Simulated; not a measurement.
AsF+, multiplicity 2 (lowest of 2S+1 = 2, 4 at CCSD(T)/def2-TZVPP on PBE0 minima; our sources give no spin for the ground state, which may be another), most abundant isotopes (18.9984 and 74.9216 u). Constants from fifth-degree fits in 1/R to seven points on the lowest solution found; no spin–orbit coupling, no relativity up to Kr; ω_e x_e and α_e move by some per cent with the fit.

Correlated levels freeze the inner cores; with def2 sets outer-core shells near the valence are correlated too. CBS(a, b) extrapolates the correlation energy as X⁻³ and adds the Hartree–Fock energy of set b.

Run with an electronic-structure code (Gaussian orbitals). Values without a source in brackets are computed.

```csv
level,r_e (Å),ω_e (cm⁻¹),ω_e x_e (cm⁻¹),α_e (cm⁻¹)
PBE/def2-TZVPP,1.6858,788.0,3.31,0.00248
"CCSD(T)/CBS(def2-TZVPP, def2-QZVPP)",1.6521,848.1,3.47,0.00244
```

**Question.** Derive the rotational constants, the centrifugal constant, the fundamental, the zero-point energy and the force constant.

**Answer.** 
μ = 15.15535 u.
- PBE/def2-TZVPP: B_e = 16.8576/(μ r_e²) = 0.39140 cm⁻¹; B₀ = B_e − α_e/2 = 0.39016 cm⁻¹; D = 4B_e³/ω_e² = 3.86e-07 cm⁻¹; fundamental ω_e − 2ω_e x_e = 781 cm⁻¹; zero-point energy ω_e/2 − ω_e x_e/4 = 393 cm⁻¹; k = μ(2πcω_e)² = 554 N/m
- CCSD(T)/CBS(def2-TZVPP, def2-QZVPP): B_e = 16.8576/(μ r_e²) = 0.40754 cm⁻¹; B₀ = B_e − α_e/2 = 0.40632 cm⁻¹; D = 4B_e³/ω_e² = 3.76e-07 cm⁻¹; fundamental ω_e − 2ω_e x_e = 841 cm⁻¹; zero-point energy ω_e/2 − ω_e x_e/4 = 423 cm⁻¹; k = μ(2πcω_e)² = 642 N/m

The program is a first-principles code.
